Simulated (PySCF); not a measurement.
Telling isomers of C₇H₈O₂P₂ apart by NMR

[PySCF 2.14: shielding tensors at PBE0/pcSseg-1 (GIAO); GFN2-xTB geometry; one conformer; equivalent nuclei averaged; isolated molecule; non-relativistic]

Chemical shifts δ = σref − σ; $^{1}$H (σref 31.72) and $^{13}$C (σref 186.93) vs TMS, all at this level. Splittings of carbon signals by F and P are missing where no couplings were computed. Where no couplings were computed, multiplicities follow the n + 1 count of equivalent neighbours, and m marks all less simple cases (inequivalent or close neighbours, rings, F or P nearby). Shifts are as computed. Against solution values, carbons near 30 ppm lie about +3 ppm off and those near 130 ppm about +5 ppm. Of 1211 compounds with measured shifts, 218 miss one by over three times the rms of a fit or turn the order of signals round; such compounds aren't used in these exercises.

(1) Tabulate the signals of `COc1cpcpc1C(C)=O`, `COC(=O)c1pccc(C)p1`, `COC(=O)c1ccpc(C)p1`, `COC(=O)c1cpcpc1C`, `COC(=O)c1pcc(C)cp1`, `COC(=O)c1cpc(C)pc1` and their relative energies.

(2) What is the quickest way to tell COc1cpcpc1C(C)=O from COC(=O)c1pccc(C)p1?

(3) What is the quickest way to tell COC(=O)c1cpcpc1C from COC(=O)c1cpc(C)pc1?

(4) What is the quickest way to tell COC(=O)c1ccpc(C)p1 from COC(=O)c1cpc(C)pc1?

Results:

(1) 
| SMILES | carbon types | δC | δH | E rel. (kcal/mol) |
| --- | --- | --- | --- | --- |
| COc1cpcpc1C(C)=O | 3×C 2×CH 2×CH3 | 202.8, 190.0, 168.0, 159.5, 139.1, 53.6, 36.1 | 10.49 (m, 1H), 8.24 (m, 1H), 4.14 (s, 3H), 2.79 (s, 3H) | 20.6 |
| COC(=O)c1pccc(C)p1 | 3×C 2×CH 2×CH3 | 199.8, 180.6, 175.2, 165.5, 140.6, 53.6, 29.7 | 9.48 (m, 1H), 8.34 (m, 1H), 4.18 (s, 3H), 3.06 (m, 3H) | 2.3 |
| COC(=O)c1ccpc(C)p1 | 3×C 2×CH 2×CH3 | 222.0, 174.0, 163.6, 163.5, 138.3, 52.5, 31.6 | 9.49 (m, 1H), 9.12 (m, 1H), 4.21 (s, 3H), 3.44 (m, 3H) | 1.8 |
| COC(=O)c1cpcpc1C | 3×C 2×CH 2×CH3 | 198.8, 178.6, 176.0, 162.1, 143.1, 54.5, 28.3 | 10.94 (m, 1H), 9.39 (m, 1H), 4.16 (s, 3H), 3.20 (m, 3H) | 4.0 |
| COC(=O)c1pcc(C)cp1 | 3×C 2×CH 2×CH3 | 193.6, 175.2, 165.2, 148.7, 53.5, 31.2 | 9.18 (m, 2H), 4.19 (s, 3H), 2.77 (s, 3H) | 1.2 |
| COC(=O)c1cpc(C)pc1 | 3×C 2×CH 2×CH3 | 226.2, 172.7, 165.4, 133.7, 54.9, 31.6 | 10.32 (m, 2H), 4.21 (s, 3H), 3.48 (m, 3H) | 0.0 |

Energies are electronic energies at PBE0/pcSseg-1 on these geometries, without zero-point or thermal terms, each for the one conformer computed, which needn't be the lowest.

(2) Both give the same number of carbon signals, with the same numbers of each carbon type, so the positions decide. The first has an aromatic CH at 190.0 ppm, the second an aromatic CH at 165.5 ppm. Their most deshielded carbons lie at 202.8 and 199.8 ppm. In the proton spectra the most deshielded non-exchanging signals are 10.49 (m, 1H) and 9.48 (m, 1H).

(3) Count the carbon signals: 7 against 6. The first has an aromatic CH at 198.8 ppm, the second a substituted aromatic carbon (C) at 226.2 ppm. In the proton spectra the most deshielded non-exchanging signals are 10.94 (m, 1H) and 10.32 (m, 2H).

(4) Count the carbon signals: 7 against 6. The first has an aromatic CH at 138.3 ppm, the second a substituted aromatic carbon (C) at 133.7 ppm. Their most deshielded carbons lie at 222.0 and 226.2 ppm. In the proton spectra the most deshielded non-exchanging signals are 9.49 (m, 1H) and 10.32 (m, 2H).

Timing: 6 timed runs behind this (PBE0/pcSseg-1 NMR shielding; inputs of 19 atoms) took 30 to 67 s of wall time each (median 57 s), on one thread of Arm Neoverse V1 or Arm Neoverse V2 (where recorded). Some hosts were shared, so the times are rough.
